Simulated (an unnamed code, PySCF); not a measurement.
The pair A = BFH2 (SMILES BF) (first 4 atoms), B = NH3 (SMILES N); geometry from B3LYP-D3(BJ)/def2-TZVP.
(charge 0, multiplicity 1):
```json
[
 {"atom": "B", "x (Å)": "-0.1265", "y (Å)": "-0.3731", "z (Å)": "1.4373"},
 {"atom": "F", "x (Å)": "0.9369", "y (Å)": "0.3792", "z (Å)": "0.9221"},
 {"atom": "H", "x (Å)": "-1.2210", "y (Å)": "0.0935", "z (Å)": "1.2095"},
 {"atom": "H", "x (Å)": "-0.0257", "y (Å)": "-1.5662", "z (Å)": "1.2531"},
 {"atom": "N", "x (Å)": "0.0579", "y (Å)": "-0.1965", "z (Å)": "3.0941"},
 {"atom": "H", "x (Å)": "0.0077", "y (Å)": "0.7869", "z (Å)": "3.3481"},
 {"atom": "H", "x (Å)": "0.9651", "y (Å)": "-0.5522", "z (Å)": "3.3849"},
 {"atom": "H", "x (Å)": "-0.6664", "y (Å)": "-0.7006", "z (Å)": "3.5976"}
]
```

Frozen-core correlation. Rows in 6-31G* carry no dispersion term and start afresh at each structure (6-31G* with six Cartesian d functions). MP2/6-31G* freezes PySCF's default core.

The values were computed with the unnamed code; PySCF for 6-31G* rows. Each number belongs to the level named beside it.

Total energies (hartree), monomers frozen at their geometry in the pair:

```csv
structure,B3LYP/6-31G*,MP2/6-31G*,MP2/aug-cc-pVDZ
AB,-182.5099823,-181.9618436,-182.0685457
A in the pair's basis,-125.9034934,-125.5457736,-125.6068353
B in the pair's basis,-56.5522288,-56.3624554,-56.4075305
A,-125.9015041,-125.5425332,-125.6040547
B,-56.5475249,-56.3539058,-56.4046461
```

**Question.** Work out the interaction energy without and with the counterpoise correction, and the superposition error, for each level.

**Answer.** 
E(AB) − E(A) − E(B), times 627.509 kcal/mol, with the monomers in their own basis and then in the pair's basis:
- B3LYP/6-31G*: -38.25 uncorrected, -34.05 corrected; the monomers gain 4.20 kcal/mol from borrowed functions
- MP2/6-31G*: -41.04 uncorrected, -33.64 corrected; the monomers gain 7.40 kcal/mol from borrowed functions
- MP2/aug-cc-pVDZ: -37.55 uncorrected, -34.00 corrected; the monomers gain 3.55 kcal/mol from borrowed functions
